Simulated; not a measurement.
Values are calculated unless marked as measured or tabulated.
Fr+, 86 electrons, occupied as [Rn]. Code: a radial shooting solver on a logarithmic mesh with Libxc functionals. Model: Dirac Kohn-Sham, PBEsol, spin-unpolarised, spherical densities, point nucleus; speed of light set to 411.108 atomic units (3 times the physical value, a model run).

Unscreened Slater integrals over Kohn-Sham orbitals (eV). Large and small components are both included.

integral,value
"F0(6p3/2,6p3/2)",10.705
"F2(6p3/2,6p3/2)",5.8372
"F0(6p3/2,6p1/2)",10.765
"G2(6p3/2,6p1/2)",5.8678
"F0(6p3/2,6s1/2)",11.479
"G1(6p3/2,6s1/2)",7.6980
"F0(6p3/2,5d5/2)",13.232
"F2(6p3/2,5d5/2)",4.0321
"G1(6p3/2,5d5/2)",1.1414
"G3(6p3/2,5d5/2)",1.0900
"F0(6p1/2,6p1/2)",10.827
"F0(6p1/2,6s1/2)",11.558
"G1(6p1/2,6s1/2)",7.8179
"F0(6p1/2,5d5/2)",13.364
"G3(6p1/2,5d5/2)",1.1316
"F0(6s1/2,6s1/2)",12.507
"F0(6s1/2,5d5/2)",15.089
"G2(6s1/2,5d5/2)",1.8932
"F0(5d5/2,5d5/2)",23.907
"F2(5d5/2,5d5/2)",12.672
"F4(5d5/2,5d5/2)",8.5873

Time and hardware: the calculation behind this needed 0.23 s on one thread (processor not recorded).
